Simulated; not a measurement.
`C[B-](C)(Cl)[OH+][SiH3]`. The species carries charge 0 and has multiplicity 1.

```
atom    x (Å)    y (Å)    z (Å)
  C1  -1.5173  -0.0686  -0.3095
  B2  -0.1274  -0.7682   0.0082
  C3   0.5327  -1.6992  -1.0921
 Cl4  -0.0699  -1.5288   1.7155
  O5   0.9793   0.5078   0.1817
 Si6   0.5564   1.9736   0.9455
  H7  -2.2766  -0.8484  -0.4163
  H8  -1.8836   0.5961   0.4807
  H9  -1.4980   0.4893  -1.2515
 H10   0.6017  -1.1976  -2.0628
 H11  -0.0806  -2.5940  -1.2305
 H12   1.5330  -2.0511  -0.8178
 H13   1.8111   0.1137   0.4704
 H14  -0.1774   2.7630  -0.0608
 H15  -0.2418   1.7159   2.1586
 H16   1.8585   2.5964   1.2807
```

**Question.** List the harmonic frequencies (cm⁻¹, unscaled) at PBE0-D4/def2-TZVP. (Estimate.)

**Answer.** The program gave: 58, 127, 163, 198, 217, 223, 231, 281, 296, 347, 368, 480, 550, 691, 707, 759, 802, 814, 842, 930, 946, 955, 972, 1040, 1076, 1183, 1336, 1341, 1451, 1461, 1466, 1474, 2251, 2287, 2300, 3029, 3032, 3098, 3100, 3113, 3117, 3824.

**Question.** Is this a minimum?

**Answer.** Yes, all 42 modes are real.

**Question.** Give the ideal-gas thermochemistry at 298.15 K and 1 bar (rigid rotor, harmonic oscillator; point group C1, symmetry number 1).

**Answer.** Zero-point energy 316.6 kJ/mol; H(298) − E = 345.2 kJ/mol; entropy 399.8 J/(mol·K), of which translation 169.0, rotation 119.3, vibration 111.5; G(298) − E = 226.0 kJ/mol. Modes under 100 cm⁻¹ are hindered rotations or soft bends, so the harmonic entropy is rough.

**Question.** And at 400, 500, 600, 800 and 1000 K?

**Answer.** 
| T (K) | H − E (kJ/mol) | S (J/mol/K) | G − E (kJ/mol) |
| --- | --- | --- | --- |
| 400 | 362.8 | 450.5 | 182.7 |
| 500 | 383.1 | 495.6 | 135.3 |
| 600 | 405.7 | 536.7 | 83.7 |
| 800 | 456.5 | 609.5 | -31.1 |
| 1000 | 512.8 | 672.2 | -159.5 |

Wall times of runs on this molecule (16 atoms): PBE0-D4/def2-TZVP relaxation, 68 s; PBE0-D4/def2-TZVP vibrational analysis, 7 min. They ran on 4 threads of Arm Neoverse V2. The hosts were shared, and the program was a development build.
